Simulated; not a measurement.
Species: C2H5N, SMILES `C=CN` (charge 0, multiplicity 1).

Task: Give a relaxed geometry from B3LYP-D3(BJ)/def2-TZVP.

Result: Several could match; the one computed here: the end point of this relaxation (other conformers can exist; outside a Z-matrix the atoms follow the SMILES, hydrogens last).
Cartesian coordinates (Å) in one orientation:
```xyz
8

C      1.148    -0.329    -0.107
C      0.033     0.198     0.401
N     -1.170     0.386    -0.264
H      1.189    -0.722    -1.116
H      2.053    -0.360     0.479
H      0.030     0.586     1.414
H     -1.997     0.375     0.311
H     -1.286    -0.135    -1.119
```
